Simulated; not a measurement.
The numbers below are computed, except where a source is named.
At LXXVIII, configuration [He] 2s2 2p4. Code: a radial shooting solver on a logarithmic mesh with Libxc functionals. Model: scalar-relativistic Kohn-Sham, SCAN, spin-polarised, spherical densities, finite nucleus; open shells are filled with parallel spins first (spin-orbit coupling, left out, can overturn this in heavy ions); meta-GGA in the generalised Kohn-Sham scheme; Fermi nuclear charge, rms radius 5.5391 fm.

Normalised radial functions P(r) = r R(r), r in bohr:

r          2p down
0.0009054   0.0260
0.001124    0.0369
0.001384    0.0518
0.001717    0.0735
0.002131    0.1043
0.002624    0.1459
0.003256    0.2061
0.004009    0.2865
0.004976    0.4014
0.006176    0.5584
0.007604    0.7606
0.009437    1.0356
0.01162     1.3730
0.01442     1.8032
0.0179      2.3068
0.02204     2.8359
0.02735     3.3752
0.03367     3.8034
0.04179     4.0463
0.05186     3.9800
0.06386     3.5732
0.07925     2.8386
0.09758     1.9760
0.1211      1.1323
0.1503      0.5164
0.1851      0.1857
0.2297      0.0456
0.2828      0.0078
0.3509      0.0007
0.4356      0.0000

2p down: eigenvalue -22559 eV, 0 radial nodes, <r> = 0.0572 bohr, 90 % of the charge inside 0.0929 bohr.

Empty levels of this run are not shown, since the potential may be unsettled where no density lies.

Time and hardware: the run behind this took 0.08 s (wall time) on one thread (processor not recorded).
